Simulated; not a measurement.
# Counterpoise correction, worked out

The pair of C₂H₂ (SMILES C#C, atoms 1–4) and SiH₄O (SMILES [SiH3]O, atoms 5–10), both closed shells, in one local arrangement (a lower one may exist), relaxed at PBE0-D4/def2-TZVP:

```
10
angstrom
C 0.2966 -0.0849 -2.2657
C 0.3350 -0.4302 -3.4125
H 0.2631 0.2246 -1.2416
H 0.3682 -0.7388 -4.4307
Si -0.3830 -0.1362 2.0872
O 0.2063 0.8029 0.8591
H -1.4504 0.5737 2.8414
H -0.9330 -1.3434 1.4323
H 0.6940 -0.5118 3.0418
H 0.6032 1.6440 1.0887
```

Program: an electronic-structure code. Basis: def2-TZVPPD. Cores are frozen in the correlated methods.

CCSD(T) total energies in eV:

| system | geometry | basis functions | energy |
| --- | --- | --- | --- |
| pair | pair | all | -12076.97421 |
| C₂H₂ | as in the pair | all (partner as ghosts) | -2100.44953 |
| SiH₄O | as in the pair | all (partner as ghosts) | -9976.42085 |
| C₂H₂ | as in the pair | its own | -2100.44318 |
| SiH₄O | as in the pair | its own | -9976.40668 |
| C₂H₂ | free (PBE0-D4 minimum) | its own | -2100.44221 |
| SiH₄O | free (PBE0-D4 minimum) | its own | -9976.40588 |

Work out the interaction energy with and without the counterpoise correction, the superposition error, and the binding energy from the relaxed fragments.

Without correction: -12076.97421 − (-2100.44318) − (-9976.40668) = -0.12435 eV.
With correction (each fragment in the whole basis): -12076.97421 − (-2100.44953) − (-9976.42085) = -0.10383 eV = -2.39 kcal/mol.
The superposition error is the difference, 0.02052 eV, 17 % of the uncorrected value: each fragment borrows its partner's functions.
Deformation from the free shapes: -0.00097 eV for C₂H₂ and -0.00080 eV for SiH₄O (a small negative value is possible, since the free shapes are minima of another method).
Binding energy from relaxed fragments: -0.10383 + (-0.00097) + (-0.00080) = -0.10560 eV = -2.44 kcal/mol (electronic, without zero-point energy; negative means bound). For comparison, the corrected interaction energy by CCSD(T) at an estimated basis limit (MP2 extrapolated from triple and quadruple zeta, plus CCSD(T) − MP2 in triple zeta) is -0.114 eV; triple zeta with the correction binds less.

T1 diagnostic: at most 0.014.

For scale, one of the runs: CCSD(T)/def2-TZVPPD, 264 basis functions, launched by `dft run in.yaml --threads 4 --pin off --events-out ev --progress --plain --max-ram 9574MiB`. Time: 110 s of wall clock on 4 CPU threads of an Arm Neoverse V2; the host was shared. Peak host memory: 6.3 GiB.
